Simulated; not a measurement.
No II, 101 electrons, occupied as [Rn] 5f14 7s1 (the NIST ground configuration).

Method: Dirac Kohn-Sham, PBE, spin-unpolarised, spherical densities, finite nucleus; Fermi nuclear charge, rms radius 5.9 fm (estimated from 0.836 A^(1/3) + 0.57 fm); computed with a radial shooting solver on a logarithmic mesh with Libxc functionals.

Energy parts (eV):
part                       energy
total                 -1000275.93
kinetic                1306415.77
electron-nucleus      -2657928.90
Hartree                 367105.47
exchange-correlation    -15868.27

Orbitals (lengths in bohr, moments of r in powers of bohr; <r^-3> diverges for s and p1/2):
| orbital | occ. | eigenvalue (eV) | <r> | <r^-3> | <r^4> |
|---|---|---|---|---|---|
| 1s1/2 | 2 | -149474.5 | 0.01162 | - | 1.109e-07 |
| 2s1/2 | 2 | -29082.15 | 0.04784 | - | 0.00001418 |
| 2p1/2 | 2 | -28196.21 | 0.03804 | - | 7.781e-06 |
| 2p3/2 | 4 | -21710.16 | 0.04974 | 51770 | 0.00001798 |
| 3s1/2 | 2 | -7575.093 | 0.1253 | - | 0.0005041 |
| 3p1/2 | 2 | -7157.621 | 0.1169 | - | 0.0004171 |
| 3p3/2 | 4 | -5623.392 | 0.1377 | 13450 | 0.0007648 |
| 3d3/2 | 4 | -4967.336 | 0.1180 | 2419 | 0.0004708 |
| 3d5/2 | 6 | -4677.294 | 0.1240 | 1739 | 0.0005551 |
| 4s1/2 | 2 | -2042.000 | 0.2700 | - | 0.009740 |
| 4p1/2 | 2 | -1845.412 | 0.2666 | - | 0.009625 |
| 4p3/2 | 4 | -1425.250 | 0.3060 | 3757 | 0.01640 |
| 4d3/2 | 4 | -1115.685 | 0.2991 | 648.4 | 0.01622 |
| 4d5/2 | 6 | -1041.987 | 0.3103 | 451.6 | 0.01863 |
| 4f5/2 | 6 | -634.0534 | 0.2921 | 118.3 | 0.01689 |
| 4f7/2 | 8 | -613.3392 | 0.2974 | 109.0 | 0.01803 |
| 5s1/2 | 2 | -476.0947 | 0.5464 | - | 0.1558 |
| 5p1/2 | 2 | -393.6207 | 0.5612 | - | 0.1779 |
| 5p3/2 | 4 | -283.0415 | 0.6439 | 980.9 | 0.3086 |
| 5d3/2 | 4 | -162.5159 | 0.7008 | 146.1 | 0.4676 |
| 5d5/2 | 6 | -146.2969 | 0.7289 | 99.47 | 0.5494 |
| 6s1/2 | 2 | -70.2594 | 1.210 | - | 3.902 |
| 6p1/2 | 2 | -45.6219 | 1.348 | - | 6.382 |
| 6p3/2 | 4 | -29.1272 | 1.647 | 131.6 | 14.73 |
| 5f5/2 | 6 | -13.9502 | 1.035 | 14.13 | 4.136 |
| 5f7/2 | 8 | -11.6151 | 1.080 | 12.45 | 5.336 |
| 7s1/2 | 1 | -9.7837 | 3.419 | - | 264.0 |

The highest occupied level is 7s1/2 at -9.784 eV. Summed over all electrons, <r^2> = 65.22 bohr^2, which gives a Langevin (diamagnetic) susceptibility term of -51.7 x 10^-6 cm^3/mol. The density falls to 0.001 e/bohr^3 at r = 4.30 bohr. For comparison, the ionisation energy in NIST's Atomic Spectra Database is 12.93 eV (theoretical). In exact Kohn-Sham theory the highest level is minus the ionisation energy, but local and semilocal functionals leave it too shallow, through self-interaction and a potential that decays too fast; potentials with the right tail come closer.

Beside tabulated values, note that spin-unpolarised runs miss the spin-polarisation part of the exchange energy of open shells.

Cost: the calculation behind this needed 0.23 s of wall time on one thread (processor not recorded).
